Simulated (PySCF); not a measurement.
The aim was a calculation of C₆H₁₇N₂ (SMILES CN(C)CC[NH+](C)C), charge +1, singlet, geometry from GFN2-xTB with M06/STO-3G (PySCF).

Input for PySCF:
```python
from pyscf import gto, scf, dft

mol = gto.Mole()
mol.atom = '''
C     2.26536916    0.31431462    0.50585846
N     1.15346862    0.23022134   -0.43032181
C     1.60152577    0.54934793   -1.77779462
C     0.49118207   -1.06462411   -0.37062386
C    -0.51658112   -1.16229881    0.78140589
N    -1.60008823   -0.13377182    0.75007207
C    -1.10619707    1.19859853    1.15036394
C    -2.28362164   -0.05975024   -0.55323935
H     1.92338162    0.10696109
H     2.66999186    1.32352024    0.48216367
H     3.06942945   -0.38897791    0.25791456
H     2.34976669   -0.15828131   -2.15279708
H     0.75183778    0.55390119   -2.45936353
H     2.04139884    1.54406109   -1.77095564
H     1.20858733   -1.88864046   -0.22916079
H    -0.01628321   -1.24652824   -1.31913936
H     0.00046733   -1.06361622    1.73693340
H    -0.98095748   -2.14987700    0.74195894
H    -2.29661180   -0.42863635    1.44317985
H    -0.27808226    1.46439091    0.49064056
H    -0.75027345    1.17603757    2.17792389
H    -1.90475567    1.93289970    1.07205403
H    -2.56887089   -1.05433241   -0.89113852
H    -1.62175220    0.39810170   -1.28424377
H    -3.18099985    0.55034198   -0.46776023
'''
mol.basis = 'sto-3g'
mol.charge = 1
mol.spin = 0
mol.verbose = 5
mol.build()

mf = dft.RKS(mol)
mf.xc = 'm06'
mf.kernel()
```

The log (banner, timings and long lists left out):

```
Traceback (most recent call last):
  File "input.py", line 35, in <module>
  File "site-packages/pyscf/gto/mole.py", line 2558, in build
  File "site-packages/pyscf/gto/mole.py", line 394, in format_atom
  File "site-packages/pyscf/gto/mole.py", line 394, in <listcomp>
  File "site-packages/pyscf/gto/mole.py", line 372, in str2atm
ValueError: Coordinates error in H     1.92338162    0.10696109
```

Problem. Find the mistake and give the fix.

Solution. The z coordinate of atom 9 was lost. The program stops before any SCF cycle: `ValueError: Coordinates error in H     1.92338162    0.10696109`. Mend: give three coordinates.
```diff
 mol.atom = '''
-C     2.26536916    0.31431462    0.50585846
-N     1.15346862    0.23022134   -0.43032181
-C     1.60152577    0.54934793   -1.77779462
-C     0.49118207   -1.06462411   -0.37062386
-C    -0.51658112   -1.16229881    0.78140589
-N    -1.60008823   -0.13377182    0.75007207
-C    -1.10619707    1.19859853    1.15036394
-C    -2.28362164   -0.05975024   -0.55323935
-H     1.92338162    0.10696109
-H     2.66999186    1.32352024    0.48216367
-H     3.06942945   -0.38897791    0.25791456
-H     2.34976669   -0.15828131   -2.15279708
-H     0.75183778    0.55390119   -2.45936353
-H     2.04139884    1.54406109   -1.77095564
-H     1.20858733   -1.88864046   -0.22916079
-H    -0.01628321   -1.24652824   -1.31913936
-H     0.00046733   -1.06361622    1.73693340
-H    -0.98095748   -2.14987700    0.74195894
-H    -2.29661180   -0.42863635    1.44317985
-H    -0.27808226    1.46439091    0.49064056
-H    -0.75027345    1.17603757    2.17792389
-H    -1.90475567    1.93289970    1.07205403
-H    -2.56887089   -1.05433241   -0.89113852
-H    -1.62175220    0.39810170   -1.28424377
-H    -3.18099985    0.55034198   -0.46776023
+    C     2.265369    0.314315    0.505858
+    N     1.153469    0.230221   -0.430322
+    C     1.601526    0.549348   -1.777795
+    C     0.491182   -1.064624   -0.370624
+    C    -0.516581   -1.162299    0.781406
+    N    -1.600088   -0.133772    0.750072
+    C    -1.106197    1.198599    1.150364
+    C    -2.283622   -0.059750   -0.553239
+    H     1.923382    0.106961    1.517716
+    H     2.669992    1.323520    0.482164
+    H     3.069429   -0.388978    0.257915
+    H     2.349767   -0.158281   -2.152797
+    H     0.751838    0.553901   -2.459364
+    H     2.041399    1.544061   -1.770956
+    H     1.208587   -1.888640   -0.229161
+    H    -0.016283   -1.246528   -1.319139
+    H     0.000467   -1.063616    1.736933
+    H    -0.980957   -2.149877    0.741959
+    H    -2.296612   -0.428636    1.443180
+    H    -0.278082    1.464391    0.490641
+    H    -0.750273    1.176038    2.177924
+    H    -1.904756    1.932900    1.072054
+    H    -2.568871   -1.054332   -0.891139
+    H    -1.621752    0.398102   -1.284244
+    H    -3.181000    0.550342   -0.467760
 '''
```
The mended run converges to -343.56447 Eh.
